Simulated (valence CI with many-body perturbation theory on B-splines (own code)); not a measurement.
## Forbidden lines of Lr XXXVIII

Calculated by valence CI with perturbative core correlation (CI+MBPT): six valence electrons over a frozen Dirac-Fock core [Kr] 4d10 4f14, radial functions for each j: 9 s, 9 p, 8 d, 6 f, 3 g, 1 h, with the one-electron correlation potential Σ1, the two-electron term Σ2, the three-electron term Σ3, Breit, model QED; selected CI, second order for the rest, scaled by the run's own slope (own B-spline code, finite nucleus).

No measured spectrum was set against this ion. As an estimate, large intervals hold to a few tenths of a per cent, small ones and those within an open d or f shell to about a per cent. Among the levels kept, up to 340 cm⁻¹ of a level comes from second order outside the variational space, and about a tenth of that is noise between levels of different J, which matters for small intervals. The list stops below the first excitations out of the core.

Lines 1 to 11 of 11 in falling wavelength, among levels below 2202900 cm⁻¹, chosen from the decays that carry over 1 % of a level's rate. Wavelengths and rates use the calculated energies. Electric multipoles are in the length gauge, E1 and E2 with the static RPA response of the core. Weak lines are less certain than strong ones. Lines between different terms over intervals too small for the method are left out, as are lines whose strength nearly cancels.

Levels are named by their leading jj configuration (3d3/2^4 stands for four electrons in 3d with j = 3/2), which in mixed levels can hold well under half, so a name can repeat and another be missing.

```
λ vac (nm)                           Upper                           Lower  Type   A (s⁻¹)  Branch %
     619.5  (5s^2 5p1/2^2 5p3/2 5d3/2) J=0  (5s^2 5p1/2^2 5p3/2 5d3/2) J=2    E2  1.13e-02       2.4
     184.1      (5s^2 5p1/2^2 5p3/2^2) J=0      (5s^2 5p1/2^2 5p3/2^2) J=2    E2  4.90e+00     100.0
     51.70  (5s^2 5p1/2^2 5p3/2 5d5/2) J=4  (5s^2 5p1/2^2 5p3/2 5d3/2) J=3    M1  8.40e+04      89.2
     8.855        (5s^2 5p1/2 5p3/2^3) J=1      (5s^2 5p1/2^2 5p3/2^2) J=0    M1  8.23e+06      23.0
     8.855  (5s^2 5p1/2^2 5p3/2 5d3/2) J=0      (5s^2 5p1/2^2 5p3/2^2) J=2    M2  4.51e-01      97.5
     8.658        (5s^2 5p1/2 5p3/2^3) J=2      (5s^2 5p1/2^2 5p3/2^2) J=0    E2  1.63e+06       7.2
     8.449        (5s^2 5p1/2 5p3/2^3) J=1      (5s^2 5p1/2^2 5p3/2^2) J=2    M1  2.30e+07      64.1
     8.449        (5s^2 5p1/2 5p3/2^3) J=1      (5s^2 5p1/2^2 5p3/2^2) J=2    E2  4.61e+06      12.9
     8.269        (5s^2 5p1/2 5p3/2^3) J=2      (5s^2 5p1/2^2 5p3/2^2) J=2    M1  1.40e+07      62.0
     8.269        (5s^2 5p1/2 5p3/2^3) J=2      (5s^2 5p1/2^2 5p3/2^2) J=2    E2  6.86e+06      30.3
     7.514  (5s^2 5p1/2^2 5p3/2 5d5/2) J=4      (5s^2 5p1/2^2 5p3/2^2) J=2    M2  9.72e+03      10.3
```

The calculation behind this took 8.7 min of wall time on one thread of Intel Xeon at 2.3 GHz. The host was shared with other jobs.
